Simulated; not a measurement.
MoO2(CH3)2 (C₂H₆MoO₂). Charge 0, multiplicity 1. Geometry r2SCAN-D4/def2-SVP.

```xyz
11

Mo    0.620   -0.374   -0.319
O     2.230   -0.132    0.125
O     0.528   -1.530   -1.544
C    -0.151    1.435   -1.046
H     0.437    1.837   -1.887
H    -0.137    2.173   -0.224
H    -1.189    1.271   -1.387
C    -0.436   -1.081    1.348
H    -1.500   -1.182    1.068
H    -0.332   -0.355    2.173
H    -0.071   -2.062    1.694
```

In the def2 sets Mo takes a core potential; there is no spin–orbit coupling.

Task: Estimate the orbital energies around the gap (eV) with PBE-D4/def2-TZVP, r2SCAN-D4/def2-TZVPD, B97M-V/def2-TZVP, r2SCAN0-D4/def2-TZVP, ωB97X-V/def2-TZVP.

Result: 
| orbital | PBE-D4/def2-TZVP | r2SCAN-D4/def2-TZVPD | B97M-V/def2-TZVP | r2SCAN0-D4/def2-TZVP | ωB97X-V/def2-TZVP |
| --- | --- | --- | --- | --- | --- |
| HOMO−5 | -9.10 | -9.43 | -9.48 | -10.87 | -13.15 |
| HOMO−4 | -9.07 | -9.42 | -9.43 | -10.87 | -13.14 |
| HOMO−3 | -8.61 | -8.93 | -9.00 | -10.40 | -12.67 |
| HOMO−2 | -7.94 | -8.23 | -8.29 | -9.52 | -11.70 |
| HOMO−1 | -7.36 | -7.69 | -7.77 | -9.15 | -11.35 |
| HOMO | -7.26 | -7.56 | -7.63 | -8.84 | -11.06 |
| LUMO | -3.58 | -3.51 | -3.48 | -2.76 | -0.66 |
| LUMO+1 | -2.81 | -2.73 | -2.63 | -1.88 | 0.34 |
| LUMO+2 | -1.30 | -1.19 | -1.22 | -0.46 | 1.49 |
| LUMO+3 | -0.68 | -0.45 | -0.63 | 0.34 | 1.54 |
| LUMO+4 | -0.60 | -0.24 | -0.45 | 0.35 | 2.29 |
| LUMO+5 | -0.29 | -0.07 | -0.13 | 0.65 | 2.41 |

Wall time of the runs with 11 atoms in the input: PBE-D4/def2-TZVP single point, 1.9 s; r2SCAN0-D4/def2-TZVP single point, 4.3 s; r2SCAN-D4/def2-TZVPD single point, 5.5 s; wB97X-V/def2-TZVP single point, 7.5 s; B97M-V/def2-TZVP single point, 8.5 s. They ran on 4 threads of Arm Neoverse V2. Each time covers all that its run computed. The hosts were shared, and the program was a development build.
